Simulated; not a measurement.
Program: an electronic-structure code. Geometries: PBE0-D4/def2-TZVP. ΔE: electronic, gas phase. CBS: MP2 limit from def2 TZ/QZ plus the TZ coupled-cluster correction, frozen cores. DFT in def2-TZVPP. B3LYP here is the variant with VWN-RPA as its local correlation; programs differ in this. One conformer a species, not always the lowest.

Reaction (ligand exchange at a B–C bond): `BCBCC` + `O[SiH](S)Cl` → `BO[SiH](S)Cl` + `CBCC`

`BCBCC`:

```xyz
15

B    -1.026   -0.170   -2.360
C    -0.810   -1.041   -1.103
B    -0.533   -0.088    0.109
C     0.802   -0.141    0.912
C     1.117    1.038    1.824
H    -0.221   -0.145   -3.247
H    -1.995    0.529   -2.447
H    -0.058   -1.824   -1.212
H    -1.800   -1.457   -0.855
H    -1.402    0.674    0.441
H     1.642   -0.365    0.243
H     0.701   -1.062    1.514
H     0.297    1.225    2.522
H     2.024    0.874    2.411
H     1.262    1.954    1.247
```

`O[SiH](S)Cl`:

Z-matrix (Å, degrees):
```
Si
S 1 2.127
Cl 1 2.054 2 108.5
O 1 1.628 2 108.5 3 -122.4
H 1 1.471 2 114.2 3 119.7
H 2 1.343 1 93.9 3 -32.2
H 4 0.960 1 118.1 2 53.6
```

`BO[SiH](S)Cl`:

Z-matrix (Å, degrees):
```
Si
O 1 1.635
Cl 1 2.046 2 111.7
S 1 2.115 2 104.9 3 -120.9
H 1 1.473 2 108.4 3 117.5
B 2 1.352 1 138.3 3 7.3
H 4 1.345 1 92.9 2 175.1
H 6 1.199 2 120.1 1 -2.0
H 6 1.197 2 117.3 1 178.2
```

`CBCC`:

```xyz
13

C    -0.398    0.398   -1.657
B    -1.029   -0.172   -0.352
C    -0.271   -0.387    0.995
C     1.209   -0.042    1.067
H    -0.753    1.438   -1.738
H    -0.774   -0.095   -2.558
H     0.693    0.428   -1.683
H    -2.204   -0.437   -0.363
H    -0.439   -1.439    1.276
H    -0.837    0.156    1.768
H     1.791   -0.628    0.351
H     1.627   -0.232    2.059
H     1.385    1.012    0.836
```

CCSD(T)/CBS gives -1.17 eV.

(1) Another level gave -1.31 eV. Which?
A. HF/def2-TZVPP
B. ωB97M-V/def2-TZVPP
C. B3LYP-D4/def2-TZVPP
D. PBE0-D4/def2-TZVPP

Largest T1 diagnostic among the species: 0.012.

Results:

(1) A. HF/def2-TZVPP -1.31, ωB97M-V -1.17, B3LYP-D4 -1.24, PBE0-D4 -1.12 eV.

In def2-TZVPP, CCSD(T) changes the Hartree–Fock value by +0.12 eV (the triples alone add +0.01 eV) and MP2 changes it by +0.13 eV.

CCSD(T)/CBS has its own doubt, a few kJ/mol and more with outer-core shells, so smaller differences from it don't rank the levels.

Wall-clock times of runs on species here (7 to 15 atoms): PBE0-D4/def2-TZVPP single point (4 runs), 1.1 to 4.2 s each on 2 to 4 threads; B3LYP-D4/def2-TZVPP single point (4 runs), 1.7 to 6 s each on 2 to 4 threads; B97M-V/def2-TZVPP single point (2 runs), 8 to 12 s each on 2 threads; PBE0-D4/def2-TZVP relaxation (4 runs), 12 to 45 s each on 2 to 4 threads; PBE0-D4/def2-TZVP vibrational analysis (2 runs), 1.8 to 2.7 min each on 2 threads; CCSD(T)/def2-TZVPP single point (4 runs), 30 s to 13 min each on 2 to 4 threads. They ran on AMD EPYC 9R45 or Arm Neoverse V1 (where recorded). Some hosts were shared, and the program was a development build.
